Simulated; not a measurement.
Pa IV, 88 electrons, occupied as [Rn] 5f1 6d1 (not the ground configuration).

Calculated with a radial shooting solver on a logarithmic mesh with Libxc functionals: scalar-relativistic Kohn-Sham, BP86, spin-unpolarised, spherical densities, finite nucleus; Fermi nuclear charge, rms radius 5.6995 fm.

Energy parts (eV):
part                       energy
total                  -739927.89
kinetic                 865241.80
electron-nucleus      -1866198.28
Hartree                 273663.26
exchange-correlation    -12634.67

Orbitals (lengths in bohr, moments of r in powers of bohr):
orbital,occ.,eigenvalue (eV),<r>,<r^4>
1s,2,-112927.4,0.01388,2.077e-07
2s,2,-21050.95,0.05827,0.00002860
2p,6,-17571.03,0.05412,0.00002573
3s,2,-5315.626,0.1503,0.001010
3p,6,-4346.193,0.1543,0.001194
3d,10,-3487.535,0.1403,0.0009208
4s,2,-1364.811,0.3260,0.02055
4p,6,-1047.778,0.3506,0.02839
4d,10,-722.7917,0.3642,0.03591
4f,14,-376.6508,0.3622,0.04249
5s,2,-321.7633,0.6818,0.3781
5p,6,-224.3248,0.7669,0.6215
5d,10,-120.1855,0.9029,1.293
6s,2,-71.0225,1.486,8.585
6p,6,-46.7777,1.793,18.64
5f,1,-27.7369,1.419,11.26
6d,1,-23.3935,2.505,75.48

The highest occupied level is 6d at -23.394 eV. The electron density at the nucleus is 6.301e+06 e/bohr^3 (large components only).

Time and hardware: the run behind this needed 0.18 s of wall time on one thread (processor not recorded).
